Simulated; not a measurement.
Es IV, configuration [Rn] 5f9 7p1 (not the ground configuration). Calculated with a radial shooting solver on a logarithmic mesh with Libxc functionals: Dirac Kohn-Sham, B86b exchange with PBE correlation, spin-unpolarised, spherical densities, point nucleus; open shells fill j = l - 1/2 first.

X-ray form factor f0, the Fourier transform of the density (f0(0) = 96):

sin(theta)/lambda (1/angstrom)  f0 (electrons)
0.05                                    94.975
0.1                                     92.214
0.15                                    88.369
0.2                                     83.992
0.25                                    79.432
0.3                                     74.918
0.4                                     66.641
0.5                                     59.753
0.6                                     54.114
0.8                                     45.377
1                                       38.829
1.25                                    32.549
1.5                                     27.526
2                                       20.043

Run time: the calculation behind this took 0.23 s of wall time on one thread (processor not recorded).
